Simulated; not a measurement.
GaO (SMILES [O]=[Ga]), doublet, at a GFN2-xTB geometry (such geometries of metal compounds can be far from the true shape).

Input for the program:
Input:
```yaml
crystal:
  periodic: [false, false, false]
  atoms:
    - {symbol: Ga, position_ang: [-0.00000000, -0.00000000, -0.33770072]}
    - {symbol: O, position_ang: [0.00000000, 0.00000000, 1.30859028]}
basis:
  gaussian:
    orbitals: cc-pVTZ
hamiltonian:
  xc: r2scan
magnetization: {spin_polarized: true, initial_magnetization: 1}
```

Q: What does this run give for the total energy, <S^2>, number of basis functions?

A: 
- total energy = -2000.044234 Ha
- <S^2> = 0.761
- number of basis functions = 73
